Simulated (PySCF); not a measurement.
Someone meant to run PySCF with BHANDHLYP/6-31G on C3H10AlNO (SMILES C[O][AlH][N](C)C), singlet, geometry from GFN2-xTB (such geometries of metal compounds can be far from the true shape).

The PySCF input:
```python
from pyscf import gto, scf, dft

mol = gto.M(
    atom='''
Al   -0.562472    0.029085   -0.618412
H    -1.742420    0.527235   -1.427291
O     0.218381   -1.296259   -1.201206
C     0.880127   -2.422007   -1.700426
H     0.856406   -3.229186   -0.964175
H     0.392869   -2.764400   -2.616350
H     1.921416   -2.177250   -1.923992
N    -0.144493    0.934956    0.882820
C     0.916430    0.683666    1.837537
C    -0.952071    2.085537    1.229246
H     1.600817    1.538922    1.905207
H     0.511961    0.494218    2.840005
H     1.482229   -0.191948    1.517958
H    -1.438223    1.955931    2.203857
H    -0.349882    3.001447    1.268317
H    -1.725545    2.209138    0.467585
''',
    basis='6-31g',
    charge=0,
    spin=0,
    verbose=4,
)

mf = dft.RKS(mol)
mf.xc = '0.5*HF + B88, LYP'
mf.kernel()
```

Output, abridged:

```
PySCF version 2.14.0

[INPUT] verbose = 4
[INPUT] num. atoms = 16
[INPUT] num. electrons = 56
[INPUT] charge = 0
[INPUT] spin (= nelec alpha-beta = 2S) = 0
[INPUT] symmetry False subgroup None
[INPUT] Mole.unit = angstrom
[INPUT] Symbol           X                Y                Z      unit          X                Y                Z       unit  Magmom
[...]
nuclear repulsion = 294.155732885753
number of shells = 52
number of NR pGTOs = 196
number of NR cGTOs = 78
basis = 6-31g
ecp = {}

******** <class 'pyscf.dft.rks.RKS'> ********
method = RKS
initial guess = minao
damping factor = 0
level_shift factor = 0
DIIS = <class 'pyscf.scf.diis.CDIIS'>
diis_start_cycle = 1
diis_space = 8
diis_damp = 0
SCF conv_tol = 1e-09
SCF conv_tol_grad = None
SCF max_cycles = 50
direct_scf = True
direct_scf_tol = 1e-13
XC library pyscf.dft.libxc version 7.1.2
    S. Lehtola, C. Steigemann, M. J. T. Oliveira, and M. A. L. Marques,  SoftwareX 7, 1–5 (2018)
XC functionals = 0.5*HF + B88, LYP
    A. D. Becke,  Phys. Rev. A 38, 3098 (1988)
    C. Lee, W. Yang, and R. G. Parr,  Phys. Rev. B 37, 785 (1988)
    B. Miehlich, A. Savin, H. Stoll, and H. Preuss,  Chem. Phys. Lett. 157, 200 (1989)
radial grids:
    Treutler-Ahlrichs [JCP 102, 346 (1995); DOI:10.1063/1.469408] (M4) radial grids

becke partition: Becke, JCP 88, 2547 (1988); DOI:10.1063/1.454033
pruning grids: <function nwchem_prune>
grids dens level: 3
symmetrized grids: False
atomic radii adjust function: <function treutler_atomic_radii_adjust>
small_rho_cutoff = 0
Set gradient conv threshold to 3.16228e-05
Initial guess from minao.
tot grids = 187600
init E= -518.935431482517
[...]
cycle= 1 E= -518.575050157051  delta_E= 0.36  |g|= 1.27  |ddm|= 3.61
[...]
cycle= 2 E= -518.550389656555  delta_E= 0.0247  |g|= 1.33  |ddm|= 1.95
[...]
cycle= 3 E= -518.929251326594  delta_E= -0.379  |g|= 0.072  |ddm|= 1.11
[...]
cycle= 4 E= -518.930236577013  delta_E= -0.000985  |g|= 0.0353  |ddm|= 0.0948
[...]
cycle= 5 E= -518.930566604195  delta_E= -0.00033  |g|= 0.00647  |ddm|= 0.0345
[...]
cycle= 6 E= -518.93057622885  delta_E= -9.62e-06  |g|= 0.0019  |ddm|= 0.00657
[...]
cycle= 7 E= -518.930577338856  delta_E= -1.11e-06  |g|= 0.000199  |ddm|= 0.00228
[...]
cycle= 8 E= -518.930577363293  delta_E= -2.44e-08  |g|= 4.6e-05  |ddm|= 0.000446
[...]
cycle= 9 E= -518.930577364057  delta_E= -7.64e-10  |g|= 1.64e-05  |ddm|= 7.23e-05
[...]
Extra cycle  E= -518.93057736412  delta_E= -6.32e-11  |g|= 9.82e-06  |ddm|= 2.55e-05
converged SCF energy = -518.93057736412
```

**Question.** What went wrong, and how is it mended?

**Answer.** The exchange weights add up to more than one. The run ends without an error, but with the wrong result: -518.93058 Eh against -492.52514 Eh for the correct input (-26.41 Eh). Signs: functional in use 0.5*HF + B88, LYP in place of bhandhlyp. Mend: '0.5*HF + 0.5*B88, LYP'.
```diff
 mf = dft.RKS(mol)
-mf.xc = '0.5*HF + B88, LYP'
+mf.xc = 'bhandhlyp'
 mf.kernel()
```
